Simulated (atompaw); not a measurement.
molybdenum (Mo): PAW (atompaw) pseudisation with LDA (PW92), scalar-relativistic reference atom.

Mo, PAW, made with atompaw 4.2.0.5 (LDA (PW92), scalar-relativistic). Core [Ar] 3d10, reference 4s2 4p6 4d3 5s0 5p0 (charge +3). Waves: 4s (bound): rc 1.80 bohr; 5s (bound, empty): rc 1.90 bohr; 4p (bound): rc 1.30 bohr; 5p (bound, empty): rc 1.90 bohr; 4d (bound): rc 1.60 bohr; 4d channel at -2 Ry: rc 1.60 bohr. Local part: troulliermartins scheme with l = 3 at 0 Ry, radius 1.35 bohr. Core correction: smooth core density matched at 1.70 bohr. Augmentation charge: sinc compensation charge, radius 1.65 bohr; PAW radius 1.90 bohr; waves and projectors: custom polynom2 7 10 vanderbiltortho.

(1) Estimate the cutoffs (Ry, on a coarse ladder) from which the occupation-weighted sum of valence levels, in a spherical-Bessel basis at the reference potential, stays within 10 and 1 mRy of its value at 400 Ry.

(2) Does the potential have ghost states?

(3) Is the overlap operator S = 1 + Σ q|β⟩⟨β| positive definite (Bessel basis up to 400 Ry)?

## Answers

(1) 40 Ry and 200 Ry.

(2) No extra level below or beside the all-electron valence levels (s, p, d, f tested).

(3) Yes: its lowest eigenvalue is 0.18 (s channel).

Cost: the atompaw run behind this took 1.2 s (wall time) on one thread (processor not recorded).
